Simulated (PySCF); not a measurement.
C₄H₉KO (SMILES CC(C)(C)[O][K]), singlet, geometry from GFN2-xTB (such geometries of metal compounds can be far from the true shape). Base run: BLYP/3-21G in PySCF.

Here is a job for PySCF.
```python
from pyscf import gto, scf, dft

mol = gto.M(
    atom='''
K     1.421510    1.484991    0.735723
O    -0.312616    0.241030    0.766448
C    -0.616129   -0.600759   -0.248753
C     0.484044   -1.664851   -0.477299
C    -1.930818   -1.353731    0.085440
C    -0.835642    0.147465   -1.585497
H     0.195662   -2.369929   -1.252706
H     0.651502   -2.206419    0.450486
H     1.419720   -1.176156   -0.772860
H    -1.795003   -1.903156    1.011777
H    -2.205607   -2.040633   -0.710671
H    -2.724089   -0.627248    0.231583
H     0.090924    0.648671   -1.888708
H    -1.609560    0.898684   -1.448227
H    -1.140037   -0.535621   -2.374351
''',
    basis='3-21g',
    charge=0,
    spin=0,
    verbose=4,
)

mf = dft.RKS(mol)
mf.xc = 'blyp'
mf.kernel()
```

Variants of this job, named by their change:

```tsv
change	ΔE vs base (kcal/mol)	<S^2>	SCF cycles	dipole (D)	outcome
base	0.000	0.000	13	5.58	converged
charge = -1; multiplicity = 2	-6.10	0.751	14	-	converged
charge = 0; multiplicity = 5; reference = restricted open-shell	213.8	6.000	17	9.78	converged
charge = 2; multiplicity = 1	-	-	50	-	not converged
charge = 1; multiplicity = 4	273.0	3.753	12	-	converged
charge = 1; multiplicity = 2; reference = restricted open-shell	-	-	50	-	not converged
reference = unrestricted	0.000	0.000	14	5.57	converged
charge = 0; multiplicity = 5	213.0	6.003	15	9.75	converged
charge = 0; multiplicity = 3; reference = restricted open-shell	-	-	50	-	not converged
charge = 1; multiplicity = 2	133.8	0.752	12	-	converged
charge = 0; multiplicity = 3	52.05	2.002	12	6.15	converged
```

Open shells are given as the SCF converged; they aren't shown to be the lowest states, and a large step between rows can be another state.

All states are at the same geometry, so the differences are vertical. Another spin state of an ion may lie lower. Anions depend strongly on diffuse functions, and one that lies above the neutral species isn't bound at this level. A row whose <S^2> is well above S(S+1) is a mixture of spin states.
